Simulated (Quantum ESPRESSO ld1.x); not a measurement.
Problem. Pa34+, configuration [Kr] 4d10 4f11. All-electron calculation, Dirac Kohn-Sham, LDA (Slater exchange, Gunnarsson-Lundqvist correlation), spin-unpolarised, spherical densities, point nucleus; open shells fill j = l - 1/2 first. Program: ld1.x of Quantum ESPRESSO 7.5. Some entries of the table are withheld. Estimate them.

orbital  occ.  eigenvalue (hartree)  <r^2> (bohr^2)  <1/r> (bohr^-1)
1s1/2       2              -4184.15       0.0002698            120.6
2s1/2       2              -811.898        0.003982            30.40
2p1/2       2                   (1)        0.002750            30.29
2p3/2       4                   (2)        0.003915            22.50
3s1/2       2              -234.281         0.02566            11.09
3p1/2       2              -221.764         0.02307            10.99
3p3/2       4              -190.988         0.02914            8.928
3d3/2       4              -171.145         0.02186            8.832
3d5/2       6              -164.847         0.02347            8.412
4s1/2       2              -87.4233          0.1152            4.855
4p1/2       2              -81.7922          0.1143            4.751
4p3/2       4              -73.3460          0.1388            4.050
4d3/2       4              -64.3728          0.1351            3.895
4d5/2       6              -62.7573          0.1424            3.752
4f5/2       6              -51.1194          0.1268            3.531
4f7/2       5              -50.6731          0.1299            3.478
5s1/2       0              -43.9589          0.3987            2.475
5p1/2       0              -41.4760          0.4128            2.405
5p3/2       0              -38.5491          0.4766            2.157
5d3/2       0              -34.6247             (3)            2.050
5d5/2       0              -34.0523             (4)            2.001
5f5/2       0                   (5)          0.5629              (6)
5f7/2       0                   (7)          0.5703              (8)

Solution. 
(1) 2p1/2 eigenvalue (hartree): -784.267
(2) 2p3/2 eigenvalue (hartree): -650.971
(3) 5d3/2 <r^2> (bohr^2): 0.5069
(4) 5d5/2 <r^2> (bohr^2): 0.5251
(5) 5f5/2 eigenvalue (hartree): -29.2806
(6) 5f5/2 <1/r> (bohr^-1): 1.851
(7) 5f7/2 eigenvalue (hartree): -29.1222
(8) 5f7/2 <1/r> (bohr^-1): 1.835

The run behind this took 1.6 s of wall time on one thread (processor not recorded).
